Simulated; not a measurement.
Spin states of Al(Me)F2, started from a rough parent molecule geometry. Each multiplicity (1, 3) was relaxed separately from this start (or a copy with other small noise):

```xyz
7

Al     0.8276     0.6342     0.0288
C     -0.7162    -0.5963    -0.0350
H     -0.5201    -1.4366    -0.6789
H     -1.6568    -0.0543    -0.4380
H     -0.9862    -0.9490     0.9881
F      0.7460     2.1942    -0.4828
F      2.3057     0.2079     0.6179
```

Charge 0. Energies are electronic, without zero-point terms. Runs at multiplicity 5 are not shown (unconverged, doubtful or too high), so this orders the listed states alone. The multiplicity alone is fixed; the spatial state is the one that the search reached.

Results with PBE0/def2-TZVP (unrestricted):

```csv
state,ΔE (kcal/mol),<S²>,point group,bonding,Hessian
singlet,0.0,0.00,Cs,"same bonds, trigonal planar",minimum
triplet,80.8,2.00,Cs,"complex of CH3 + AlF2 (closest contact H···F 2.7 Å), [CH3].[F][Al][F]",minimum of the loosely bound pieces
```

- singlet: distances Al1–C2 1.926 Å, Al1–F6 1.644 Å, Al1–F7 1.644 Å; angles at Al1 116, 122, 122°.
- triplet: distances Al1–F6 1.656 Å, Al1–F7 1.656 Å; angles at Al1 119°.

triplet: Which piece holds the spin is not read from the run.
triplet: Distances between the pieces and their soft modes are only loosely converged.
